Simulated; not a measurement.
Reactions of CH₃BN₂O, SMILES `N#CB(N)O`.

Gas-phase electronic energies from the program, PBE0-D4/def2-TZVP geometries. CCSD(T)/CBS is the MP2 limit (def2-TZVPP, def2-QZVPP) plus CCSD(T) − MP2 in def2-TZVPP, frozen cores. This one scheme is used for every species. One conformer a species, not always the lowest.

Q: Order these by ΔE at CCSD(T)/CBS, lowest first. (Estimate.)
A. `N#CB(N)O` + CH₃OH → `COB(N)O` + `C#N`
B. `N#CB(N)O` + `CCCCCCC` → `CCCCCCCC#N` + `NBO`
C. `N#CB(N)O` + H–F → `NB(O)F` + `C#N`
D. `N#CB(N)O` + `C=N` → `C=NB(N)O` + `C#N`
E. `N#CB(N)O` + CH₃SH → `CSC#N` + `NBO`

A: C (-71.5 kJ/mol), A (-59.6 kJ/mol), D (+11.4 kJ/mol), B (+57.2 kJ/mol), E (+78.4 kJ/mol).

Largest T1 diagnostic: 0.014, for `C#N`.

Wall times of runs on species here: PBE0-D4/def2-TZVP vibrational analysis (11 runs), 1.2 s to 1.9 min each. They ran on 2 to 4 threads of various AMD EPYC, Arm Neoverse and Intel Xeon processors (where recorded). Some shared hosts; development build.
